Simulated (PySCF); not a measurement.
Ligand exchange on a metal centre used in film growth or etching (Ti NH2-CH3). Isolated molecules, 0 K electronic values unless said otherwise. One relaxed conformer stands for each flexible species; it need not be the lowest.

The charge on the central atom (Mulliken) from two functionals at the same geometries (TPSS-D3(BJ)/def2-SVP), both in PySCF: PBE-D3(BJ)/def2-TZVP and TPSSh-D3(BJ)/def2-TZVP. 

| species | PBE-D3(BJ)/def2-TZVP (e) | TPSSh-D3(BJ)/def2-TZVP (e) |
|---|---|---|
| 0 of 4 NH2 replaced by CH3 | 1.46 | 1.58 |
| 1 of 4 NH2 replaced by CH3 ([Ti(NH2)3(CH3)]) | 1.39 | 1.47 |
| 3 of 4 NH2 replaced by CH3 ([Ti(NH2)(CH3)3]) | 1.22 | 1.25 |
| 4 of 4 NH2 replaced by CH3 ([Ti(CH3)4]) | 1.18 | 1.19 |

Over these rows, drawn at random from the members with no instability flagged (it was tested for open shells, ions and some series alone), PBE minus TPSSh-D3(BJ): mean -0.06 e, from -0.12 e to -0.01 e.
